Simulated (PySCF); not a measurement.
## From a computed spectrum to the compound

A species of 8 atoms with charge 2 has these harmonic modes (BP86, small Gaussian bases with core potentials, PySCF 2.14.0):

| cm⁻¹ | km/mol | symmetry |
| --- | --- | --- |
| 51 | 4.5 | a'' |
| 116 | 22.2 | a'' |
| 255 | 12.1 | a' |
| 353 | 27.1 | a' |
| 472 | 2.5 | a' |
| 572 | 1.2 | a'' |
| 731 | 133.5 | a' |
| 910 | 1.2 | a' |
| 941 | 21.3 | a' |
| 981 | 22.4 | a'' |
| 1232 | 220.9 | a' |
| 1288 | 48.1 | a' |
| 1336 | 24.6 | a'' |
| 1352 | 93.2 | a' |
| 1457 | 443.3 | a' |
| 2929 | 166.1 | a' |
| 2986 | 50.7 | a'' |
| 3114 | 28.9 | a' |

Question: Which species is it, and in which structure?

Answer: [Nd(MeCOO)]2+ (singlet in the valence; each metal's 4f electrons, 3 of them, lie in its core potential, out of spins and levels):
```xyz
8

Nd    0.0087    0.0000   -0.7643
O     1.0837    0.0000    1.1218
O    -1.1146    0.0000    1.1004
C    -0.0251    0.0000    1.8443
C    -0.0380    0.0000    3.3043
H    -1.0687    0.0000    3.7039
H     0.5412   -0.8811    3.6744
H     0.5412    0.8811    3.6744
```
Ideal gas at 298.15 K and 1 bar: S = 352.8 J/(mol K), Cp = 85.3 J/(mol K), H − H(0 K) = 18.0 kJ/mol (rigid rotor, harmonic modes, spin degeneracy alone, that of the 4f electrons in the core included; the modes under 60 cm⁻¹ make these uncertain). An lcecp potential fixes the number of 4f electrons, so in runs with it no electron can move into or out of that shell.
 This is one of several that fit.

Timing: the PySCF run behind this (8 atoms in its input) needed 4.3 min of wall time on 2 threads of Arm Neoverse N1. The host was shared with other jobs, which can slow a run.
